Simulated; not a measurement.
Results of a calculation; reference values are marked as such.
All-electron atom: U V in [Rn] 5f1 6f1 (not the ground configuration). Code: a radial shooting solver on a logarithmic mesh with Libxc functionals. Model: Dirac Kohn-Sham, OLYP, spin-unpolarised, spherical densities, point nucleus; open shells are shared between the two j in proportion to 2j + 1.

Normalised radial functions P(r) = r R(r) (large component), r in bohr:

```
   r/bohr * 6s1/2, o 5f7/2, + 6f5/2 (the largest magnitude, 1.03, reaches the edge; | marks zero, & curves that meet)
0.0006383                             &*
 0.001032                             & *
 0.001654                             & *
 0.002673                             &  *
 0.004319                             &   *
 0.006981                             &  *
  0.01119                             & *
  0.01809                            *&
  0.02923                        *    &
  0.04723                         *   +o
  0.07633                             |+o *
   0.1224                             | +   o*
   0.1978                       *     |   +       o
   0.3196                        *    |  +      o
   0.5165                      o   +  |              *
   0.8281      o               + *    |
    1.338  *    o                  +  |
    2.163                 * o         |       +
    3.495                           o*|              +
    5.603                             &        +
    9.056                             &+
```

6s1/2: eigenvalue -91.236 eV, 5 radial nodes at r = 0.0154, 0.0633, 0.163, 0.358, 0.777 bohr, <r> = 1.42 bohr, 90 % of the charge inside 2.00 bohr. 5f7/2: eigenvalue -47.088 eV, 1 radial node at r = 0.440 bohr, <r> = 1.27 bohr, 90 % of the charge inside 1.97 bohr. 6f5/2: eigenvalue -17.549 eV, 2 radial nodes at r = 0.426, 1.56 bohr, <r> = 3.86 bohr, 90 % of the charge inside 5.60 bohr.

The run behind this took 0.24 s of wall time on one thread (processor not recorded).
